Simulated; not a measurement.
Start from `[CH3][In]([F])[SeH]` and change one atom or group to get `[CH3][In]([F])[F]`.

PBE0-D4/def2-TZVP geometries, multiplicity 1. Each molecule was computed in one conformer, which needn't be the lowest.

Elements past krypton have def2 core potentials. Scalar relativity is left out up to krypton.

| property | `[CH3][In]([F])[SeH]` |
| --- | --- |
| HOMO energy (PBE0/def2-TZVPP) / eV | -7.32 |
| LUMO energy (ωB97M-V/def2-TZVPP) / eV | 0.33 |
| HOMO–LUMO gap (ωB97M-V/def2-TZVPP) / eV | 9.79 |
| HOMO–LUMO gap (B3LYP/def2-TZVPP) / eV | 5.47 |
| LUMO energy (PBE/def2-TZVPP) / eV | -2.14 |
| HOMO–LUMO gap (PBE/def2-TZVPP) / eV | 4.04 |

(1) What does the change do to each property? (Best estimate.)

Answers

(1) The program gave:
```tsv
property	`[CH3][In]([F])[F]`	shift
HOMO energy (PBE0/def2-TZVPP) / eV	-9.23	-1.91
LUMO energy (ωB97M-V/def2-TZVPP) / eV	0.14	-0.19
HOMO–LUMO gap (ωB97M-V/def2-TZVPP) / eV	11.61	1.82
HOMO–LUMO gap (B3LYP/def2-TZVPP) / eV	6.95	1.48
LUMO energy (PBE/def2-TZVPP) / eV	-2.58	-0.44
HOMO–LUMO gap (PBE/def2-TZVPP) / eV	5.15	1.11
```

With PBE0 the HOMO falls by 1.91 eV and the LUMO falls by 0.38 eV, so the gap widens by about 1.53 eV. PBE moves the HOMO by -1.54 eV and ωB97M-V by -2.00 eV.

B3LYP here is the variant with VWN-RPA as its local correlation; programs differ in this.

Spin–orbit coupling is left out; it splits and shifts lone-pair levels of the heavy atoms by tenths of an eV.

Positive LUMOs are unbound, so they and the gaps depend on the basis.

Wall times of runs on species here (7 to 8 atoms): PBE0-D4/def2-TZVPP single point (2 runs), 1.6 to 3.3 s each; B97M-V/def2-TZVPP single point (2 runs), 4.5 to 9 s each; wB97M-V/def2-TZVPP single point (2 runs), 6.5 to 12 s each; PBE0-D4/def2-TZVP relaxation (2 runs), 14 to 33 s each; PBE0-D4/def2-TZVP vibrational analysis (2 runs), 59 s to 1.9 min each. They ran on 4 threads of Arm Neoverse V1 (where recorded). Some hosts were shared, and the program was a development build.
